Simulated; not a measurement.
Input (RPA@PBE/def2-TZVPP):

Input:
```yaml
crystal:
  periodic: [false, false, false]
  atoms:
    - {symbol: Sb, position_ang: [0.73895523, 0.42056291, 0.25356927]}
    - {symbol: Br, position_ang: [-0.88858656, 1.06228439, -1.43424961]}
    - {symbol: Br, position_ang: [-0.18817678, -1.67510462, 1.06476296]}
basis:
  gaussian:
    orbitals: def2-TZVPP
hamiltonian:
  xc: pbe
total_charge: 1
magnetization: {spin_polarized: false}
correlation: {method: rpa, electrons: outside_noble_gas}
```

End of the output:

```
integrals: 0.16 GiB planned
1119 factors; integrals over basis functions are off by at most 5.7e-4 eV
mean field: 1.11 GiB planned
mean field evaluation 1: about -146599.7197 eV, gradient 3.4e1 eV
mean field evaluation 2: about -146599.7197 eV, gradient 3.4e1 eV
mean field evaluation 4: about -146603.1614 eV, gradient 1.2e1 eV
mean field evaluation 8: about -146603.5774 eV, gradient 3.6e-1 eV
mean field evaluation 16: about -146603.5778 eV, gradient 5.7e-5 eV
mean field evaluation 32: about -146573.5778 eV, gradient 4.1e1 eV
mean field -146603.57776382 eV, -5387.5821113464 hartree, gradient 3.2e-6 eV, S^2 0.000000; 0 other end points of the search recorded, 0 dependent functions left out
37 core orbitals not correlated
reference -146501.53931463 eV, -5383.8322675029 hartree; 9, 9 occupied and 100, 100 virtual orbitals, 1119 factors
Total energy: -146520.74351303 eV, -5384.5380087767 hartree
```
